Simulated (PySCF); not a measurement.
PySCF input:

```python
from pyscf import gto, scf, dft

mol = gto.M(
    atom='''
    Tl   -0.00000000   -0.00000000   -1.24610888
    I     0.00000000    0.00000000    1.90443055
    ''',
    basis='def2-tzvpd',
    ecp='def2-tzvp',
    charge=-1,
    spin=1,
    symmetry='C2v',
    verbose=4,
)

mf = dft.UKS(mol, xc='tpssh').density_fit(auxbasis='def2-universal-jkfit')
mf.grids.level = 3
mf.conv_tol = 1e-9
mf.max_cycle = 100
mf.max_memory = 1500
mf.kernel()
if not mf.converged:
    mf = mf.newton()
    mf.kernel(mf.make_rdm1())
mf.analyze()
```

Task: Which total energy does the run end on?

Result: -470.18668 Eh (TPSSh/def2-TZVPD).
